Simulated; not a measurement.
Reaction (redistribution): `C[Se][SiH2]O` + `CO[SiH2]SC` → `CO[SiH2][Se]C` + `CS[SiH2]O`

Program: an electronic-structure code. Geometries: PBE0-D4/def2-TZVP. ΔE: electronic, gas phase. CBS: MP2 limit from def2 TZ/QZ plus the TZ coupled-cluster correction, frozen cores. Functionals use def2-TZVPP. B3LYP here is the variant with VWN-RPA as its local correlation; programs differ in this. For Se outer-core shells are correlated without core-valence functions, which leaves a few kJ/mol of doubt a bond. Scalar relativity is left out up to krypton. One conformer a species, not always the lowest.

(1) Is it downhill or uphill in electronic energy at CCSD(T)/CBS, and by how much? (Estimate.)

(2) What do these levels give: PBE-D4, B3LYP-D4, PBE, MP2/def2-TZVPP, MP2/CBS(def2), CCSD/CBS(def2)? (Estimate.)

Largest T1 diagnostic among the species: 0.011.

## Answers

(1) Computed: Downhill: ΔE = -0.9 kcal/mol.

(2) The program gave: PBE-D4 -1.1, B3LYP-D4 -0.9, PBE -1.0, MP2/def2-TZVPP -0.9, MP2/CBS(def2) -0.9, CCSD/CBS(def2) -0.8 kcal/mol.

Wall times of runs on species here: PBE0-D4/def2-TZVP vibrational analysis (2 runs), 2.5 to 3 min each. They ran on 2 threads of AMD EPYC 7R13 or Arm Neoverse V1, plus one NVIDIA H100 GPU for one of the runs. Shared hosts and GPUs; development build.
